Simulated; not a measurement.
Start from `C[C](C)([AlH2])S` and change one atom or group to get `CC(C)([SiH3])S`.

PBE0-D4/def2-TZVP geometries, multiplicity 1. Each molecule was computed in one conformer, which needn't be the lowest.

```tsv
property	`C[C](C)([AlH2])S`
size of the dipole moment (PBE/def2-TZVPP) / D	1.66
HOMO energy (PBE0/def2-TZVPP) / eV	-6.76
size of the dipole moment (B3LYP/def2-TZVPP) / D	1.63
HOMO–LUMO gap (PBE/def2-TZVPP) / eV	3.22
HOMO–LUMO gap (PBE0/def2-TZVPP) / eV	5.23
HOMO energy (B3LYP/def2-TZVPP) / eV	-6.52
```

**Question.** What does the change do to each property? (An estimate is asked.)

**Answer.** Computed: 
```csv
property,`CC(C)([SiH3])S`,shift
size of the dipole moment (PBE/def2-TZVPP) / D,1.72,0.06
HOMO energy (PBE0/def2-TZVPP) / eV,-6.87,-0.11
size of the dipole moment (B3LYP/def2-TZVPP) / D,1.71,0.08
HOMO–LUMO gap (PBE/def2-TZVPP) / eV,4.85,1.63
HOMO–LUMO gap (PBE0/def2-TZVPP) / eV,6.99,1.76
HOMO energy (B3LYP/def2-TZVPP) / eV,-6.63,-0.11
```

With PBE0 the HOMO falls by 0.11 eV and the LUMO rises by 1.65 eV, so the gap widens by about 1.76 eV. PBE moves the HOMO by -0.09 eV and ωB97M-V by -0.12 eV. Dipoles are sizes alone; their direction can turn.

B3LYP here is the variant with VWN-RPA as its local correlation; programs differ in this.

Positive LUMOs are unbound, so they and the gaps depend on the basis.

Wall-clock times of runs on species here (14 to 15 atoms): PBE0-D4/def2-TZVPP single point (2 runs), 4.2 to 5.5 s each on 2 to 4 threads, plus one NVIDIA H100 GPU for one of the runs; PBE0-D4/def2-TZVP relaxation (2 runs), 15 to 35 s each on 2 to 4 threads, plus one NVIDIA H100 GPU for one of the runs. They ran on AMD EPYC 7R13 or Arm Neoverse V1. The hosts and some GPUs were shared, so the times are rough. The program was a development build.
